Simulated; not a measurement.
Calculated with an electronic-structure code (gas phase, PBE0-D4/def2-TZVP geometries, no zero-point term in ΔE). CCSD(T)/CBS adds triple-zeta CCSD(T) − MP2 to the extrapolated MP2 energy (def2 sets, frozen cores). DFT in def2-TZVPP. B3LYP here is the variant with VWN-RPA as its local correlation; programs differ in this. HSE06 is defined as in plane-wave codes. Scalar relativity is left out up to krypton. Each species was taken in one conformer, which may not be the lowest.

`[NH2][Zn][AlH][F]` + `BC(=C)O` → `B[C](=C)[AlH][F]` + `[NH2][Zn][OH]`  (redistribution)

| level | ΔE (kJ/mol) | difference from CCSD(T)/CBS |
| --- | --- | --- |
| LDA (SPW92) | -23.5 | 44.4 |
| PBE-D4 | -34.1 | 33.8 |
| revPBE-D4 | -37.2 | 30.7 |
| BLYP-D4 | -45.6 | 22.3 |
| r2SCAN-D4 | -48.5 | 19.4 |
| B97M-V | -49.8 | 18.1 |
| PBE0-D4 | -40.8 | 27.1 |
| r2SCANh-D4 | -49.6 | 18.3 |
| r2SCAN0-D4 | -50.9 | 17.0 |
| HSE06-D4 | -40.8 | 27.1 |
| BHLYP-D4 | -55.2 | 12.7 |
| CAM-B3LYP-D4 | -53.0 | 14.9 |
| ωB97M-V | -53.8 | 14.1 |
| B2PLYP | -60.1 | 7.8 |
| PBE | -31.8 | 36.1 |
| revPBE | -33.9 | 34.0 |
| BLYP | -41.2 | 26.7 |
| PBE0 | -38.8 | 29.1 |
| B3LYP | -45.3 | 22.6 |
| r2SCANh | -48.9 | 19.0 |
| r2SCAN0 | -50.2 | 17.7 |
| HSE06 | -38.9 | 29.0 |
| BHLYP | -52.0 | 15.9 |
| CAM-B3LYP | -50.8 | 17.1 |
| LC-ωPBE | -53.8 | 14.1 |
| RPA@PBE/def2-TZVPP | -65.4 | 2.5 |
| HF/def2-SVP | -44.0 | 23.9 |
| MP2/def2-SVP | -59.7 | 8.2 |
| CCSD/def2-SVP | -46.9 | 21.0 |
| CCSD(T)/def2-SVP | -44.0 | 23.9 |
| HF/def2-TZVPP | -59.4 | 8.5 |
| SCS-MP2/def2-TZVPP | -77.4 | -9.5 |
| CCSD/def2-TZVPP | -66.4 | 1.5 |
| CCSD(T)/def2-TZVPP | -65.7 | 2.2 |
| HF/def2-QZVPP | -62.8 | 5.1 |
| MP2/def2-QZVPP | -84.1 | -16.2 |
| SCS-MP2/def2-QZVPP | -79.8 | -11.9 |
| HF/CBS(def2) | -63.2 | 4.7 |
| MP2/CBS(def2) | -83.8 | -15.9 |
| CCSD/CBS(def2) | -68.6 | -0.7 |
| CCSD(T)/CBS | -67.9 | 0 |

Question: What do rigid-rotor, harmonic-oscillator terms from PBE0-D4/def2-TZVP frequencies (298.15 K, 1 bar) make of the CCSD(T)/CBS value? (Best estimate.)

Answer: The calculation gave: ΔZPE = -5.4 kJ/mol, ΔH = -72.5 kJ/mol, ΔS = 4 J/(mol·K), ΔG = -73.7 kJ/mol. Modes under 50 cm⁻¹ make the entropy rough.

Largest T1 diagnostic among the species: 0.017.

From PBE to PBE0 (25 % exact exchange), in def2-TZVPP and without D4, ΔE moves by −6.9 kJ/mol. At CCSD(T), def2-SVP lies +23.9 kJ/mol from the extrapolated value and def2-TZVPP +2.2 kJ/mol.

Wall-clock times of runs on species here (6 to 10 atoms): revPBE-D4/def2-TZVPP single point (4 runs), 1.6 to 13 s each on 2 to 4 threads; LC-wPBE/def2-TZVPP single point (4 runs), 2.1 to 14 s each on 2 to 4 threads; r2SCAN0-D4/def2-TZVPP single point (4 runs), 3.5 to 21 s each on 2 to 4 threads; r2SCANh-D4/def2-TZVPP single point (4 runs), 3.5 to 23 s each on 2 to 4 threads; MP2/def2-QZVPP single point (2 runs), 19 to 74 s each on 2 threads; CCSD(T)/def2-TZVPP single point (2 runs), 2.4 to 3 min each on 2 threads. They ran on various Arm Neoverse and Intel Xeon processors (where recorded). Some hosts were shared with other jobs. The program was a development build.
